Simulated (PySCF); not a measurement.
A PySCF script (with the pyscf-properties extension) for the NMR shieldings of `O1C(B)=CC=C1SC=C`, C₆H₇BOS, on a GFN2-xTB geometry:

```python
import basis_set_exchange as bse
import numpy as np
from pyscf import gto, dft
from pyscf.prop import nmr

atoms = """
B    -3.368000    0.396843   -0.489876
C    -1.946733   -0.046364   -0.184821
C    -1.369932   -0.528673    0.982759
C    -0.026198   -0.810023    0.714133
C     0.155876   -0.467815   -0.608105
S     1.548403   -0.614668   -1.658153
C     2.863797    0.060524   -0.699891
C     2.774656    0.780581    0.403332
O    -0.974366   -0.021022   -1.147385
H    -4.153613    0.377716    0.373138
H    -3.650487    0.746215   -1.566508
H    -1.876133   -0.666681    1.917191
H     0.713626   -1.212527    1.375459
H     3.806981   -0.165663   -1.172227
H     1.833449    1.026590    0.863839
H     3.661076    1.153911    0.885702
"""
names = dict.fromkeys(["B", "C", "S", "O", "H"], "pcSseg-1")
basis = {el: gto.basis.parse(bse.get_basis(n, elements=[el], fmt="nwchem")) for el, n in names.items()}
mol = gto.M(atom=atoms, basis=basis, charge=0, verbose=0)
mf = dft.RKS(mol, xc="PBE0")
mf.grids.level = 2
mf.grids.alignment = dft.numint.BLKSIZE   # the property module wants whole blocks of grid points
mf.conv_tol = 1e-9
mf.kernel()

calc = nmr.RKS(mf)   # GIAO
C = mf.mo_coeff
Co = C[:, mf.mo_occ > 0]
resp = mf.gen_response(singlet=True, hermi=2)
def vind(x):   # induced exchange potential for any number of trial vectors
    d = np.einsum("pi,xij,qj->xpq", C, 2 * x.reshape(-1, C.shape[1], Co.shape[1]), Co, optimize=True)
    return np.einsum("xpq,pi,qj->xij", resp(d - d.transpose(0, 2, 1)), C, Co, optimize=True).ravel()
mo1, _ = nmr.rhf.solve_mo1(calc, with_cphf=vind)
sigma = calc.kernel(mo1)
for i, s in enumerate(sigma):   # ppm
    print("%2d %-2s %9.2f" % (i, mol.atom_pure_symbol(i), np.trace(s) / 3))
```

Task: Give the expected output.

Result: 
```
 0 B      44.50
 1 C      10.76
 2 C      42.01
 3 C      61.52
 4 C      22.84
 5 S     419.59
 6 C      48.50
 7 C      70.28
 8 O      -5.63
 9 H      25.31
10 H      25.16
11 H      23.85
12 H      24.63
13 H      25.32
14 H      25.92
15 H      26.04
```

These numbers come from an equivalent density-fitted implementation of the same equations, which agrees with the script to about 0.01 ppm for H and up to a few tenths of a ppm for heavy atoms, so last digits may differ.

Size and cost of the density-fitted run: 195 basis functions, 49 s wall time on 1 thread of an Arm Neoverse V1, shared host; peak memory 0.85 GiB.
